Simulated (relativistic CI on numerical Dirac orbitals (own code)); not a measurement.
One change at a time: Rn31+

Base calculation: Dirac-Coulomb-Breit CI, orbitals from a KLI potential per configuration, QED by a radiative potential, unscaled Slater integrals.

CI space (outside the closed core [Ar] 3d10): 4s2.4p6.4d10.4f9, 4s2.4p6.4d10.4f8.5s, 4s2.4p6.4d9.4f10, 4s2.4p6.4d10.4f7.5s2, 4s2.4p6.4d10.4f8.5p, 4s2.4p6.4d8.4f11, 4s2.4p5.4d10.4f10, 4s2.4p6.4d10.4f8.5d, 4s.4p6.4d10.4f10, 4p6.4d10.4f11, 4s.4p5.4d10.4f11. Levels of other configurations are missing.

Variants: (1) P86 correlation estimate; (2) QED terms removed; (3) non-relativistic limit. Shifts of the energy above 4s2.4p6.4d10.4f9 6H°_15/2, in cm⁻¹, for the lowest level and the first level of each name with at least 55 % of one term (blank where a level changes its place among those of its configuration and J or its character, or is not in the variant):

| Level | Base | Δ(1) | Δ(2) | Δ(3) |
| --- | --- | --- | --- | --- |
| 4s2.4p6.4d10.4f9 6H°_15/2 | 0.0 | 0.0 | 0.0 | 0.0 |
| 4s2.4p6.4d10.4f9 6H°_13/2 | 47178.8 | -0.2 | -216.2 | -47178.7 |
| 4s2.4p6.4d10.4f9 4M°_21/2 | 95233.3 | -1.4 | -189.1 | -30911.5 |
| 4s2.4p6.4d10.4f9 4M°_19/2 | 152262.1 | -1.2 | -409.3 |  |
| 4s2.4p6.4d10.4f9 4P°_1/2 | 153762.7 | +1.5 | -410.4 |  |

At this charge energies of transitions that change n are usually good to better than 1 %, and those within a shell (Δn = 0) to a few per cent. Terms inside the open d or f shell come out 10 to 20 % too wide with unscaled integrals.

Ionisation energy from the two ground configurations alone: base 1182.99 eV; P86 correlation estimate 1185.15 eV. The NIST ASD value (theoretical) is 1180 eV.

LS names give the leading component of a level, which can be under half, so a name can repeat, a term be missing and a line seem to break the LS rules.

Run times: 4 timed runs behind this needed 13 to 15 s of wall time each, on one thread (processor not recorded).
